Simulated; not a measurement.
Co19+, 8 electrons, occupied as [He] 2s2 2p4 (the NIST ground configuration). Calculated with a radial shooting solver on a logarithmic mesh with Libxc functionals: non-relativistic Kohn-Sham, revPBE, spin-polarised, spherical densities, point nucleus; open shells are filled with parallel spins first.

Normalised radial functions P(r) = r R(r), r in bohr:

r         1s down
0.00303    0.7714
0.003336   0.8421
0.003672   0.9186
0.004042   1.0011
0.004449   1.0899
0.004897   1.1853
0.00539    1.2874
0.005981   1.4059
0.006584   1.5226
0.007247   1.6463
0.007978   1.7768
0.008781   1.9139
0.009666   2.0571
0.01064    2.2057
0.01171    2.3588
0.013      2.5284
0.01431    2.6867
0.01575    2.8449
0.01733    3.0007
0.01908    3.1516
0.021      3.2945
0.02312    3.4262
0.02545    3.5430
0.02824    3.6482
0.03108    3.7213
0.03421    3.7672
0.03766    3.7819
0.04146    3.7621
0.04563    3.7049
0.05023    3.6085
0.05529    3.4722
0.06135    3.2804
0.06753    3.0655
0.07434    2.8186
0.08183    2.5459
0.09007    2.2551
0.09915    1.9552
0.1091     1.6559
0.1201     1.3668
0.1333     1.0754
0.1467     0.8344
0.1615     0.6255
0.1778     0.4516
0.1957     0.3129
0.2154     0.2071
0.2371     0.1304
0.261      0.0777
0.2896     0.0414
0.3188     0.0216
0.3509     0.0105
0.3863     0.0047
0.4252     0.0019
0.4681     0.0007
0.5152     0.0002
0.5672     0.0001
0.6293     0.0000
0.6927     0.0000
0.7625     0.0000
0.8394     0.0000

1s down: eigenvalue -8401.7 eV, 0 radial nodes, <r> = 0.0567 bohr, 90 % of the charge inside 0.101 bohr.

Cost: the calculation behind this needed 0.06 s (wall time) on one thread (processor not recorded).
